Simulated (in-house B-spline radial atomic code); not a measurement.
RPA and G0W0 for Mt²⁺, [Rn] 5f14 6d5 7s2, highest spin, as one setting changes: the share of exact exchange in the PBE hybrid start. A dash marks a level of low quasi-particle weight. Computed with an all-electron radial atomic-structure program (B-spline basis): all electrons, scalar-relativistic (spin-free one-electron X2C), finite nucleus, each spin shell either full or empty, empty states to l = 9 with an (l + 1/2)⁻⁴ tail; G0W0 by contour deformation at full frequency.

The configuration is carried over from the isoelectronic series.

Without the two-electron picture change, the correlation of inner shells comes somewhat too large for so heavy an element.

```json
{"share of exact exchange in the PBE hybrid start": "0", "mean-field level (eV)": "-23.968", "G0W0 level (eV)": "7s down -28.381", "RPA correlation (Eh)": "-10.471"}
{"share of exact exchange in the PBE hybrid start": "0.1", "mean-field level (eV)": "-24.283", "G0W0 level (eV)": "7s down -28.384", "RPA correlation (Eh)": "-10.391"}
{"share of exact exchange in the PBE hybrid start": "0.2", "mean-field level (eV)": "-24.597", "G0W0 level (eV)": "7s down -28.322", "RPA correlation (Eh)": "-10.325"}
{"share of exact exchange in the PBE hybrid start": "0.3", "mean-field level (eV)": "-24.909", "G0W0 level (eV)": "7s down -28.253", "RPA correlation (Eh)": "-10.262"}
{"share of exact exchange in the PBE hybrid start": "0.4", "mean-field level (eV)": "-25.220", "G0W0 level (eV)": "7s down -28.185", "RPA correlation (Eh)": "-10.201"}
{"share of exact exchange in the PBE hybrid start": "0.5", "mean-field level (eV)": "-25.529", "G0W0 level (eV)": "7s down -28.119", "RPA correlation (Eh)": "-10.142"}
{"share of exact exchange in the PBE hybrid start": "0.6", "mean-field level (eV)": "-25.837", "G0W0 level (eV)": "7s down -28.055", "RPA correlation (Eh)": "-10.085"}
{"share of exact exchange in the PBE hybrid start": "0.7", "mean-field level (eV)": "-26.144", "G0W0 level (eV)": "7s down -27.992", "RPA correlation (Eh)": "-10.028"}
{"share of exact exchange in the PBE hybrid start": "0.8", "mean-field level (eV)": "?", "G0W0 level (eV)": "?", "RPA correlation (Eh)": "?"}
{"share of exact exchange in the PBE hybrid start": "0.9", "mean-field level (eV)": "?", "G0W0 level (eV)": "?", "RPA correlation (Eh)": "?"}
{"share of exact exchange in the PBE hybrid start": "1", "mean-field level (eV)": "-27.054", "G0W0 level (eV)": "7s down -27.811", "RPA correlation (Eh)": "-9.8665"}
```

(1) What belongs in the row for 0.8?

(2) What belongs in the row for 0.9?

Answers

(1) mean-field level (eV): -26.449; G0W0 level (eV): 7s down -27.931; RPA correlation (Eh): -9.9732.

(2) mean-field level (eV): -26.752; G0W0 level (eV): 7s down -27.870; RPA correlation (Eh): -9.9193.

Timing: 10 timed runs behind this needed 46 to 51 s of wall time each (median 48 s), on one thread (processor not recorded).
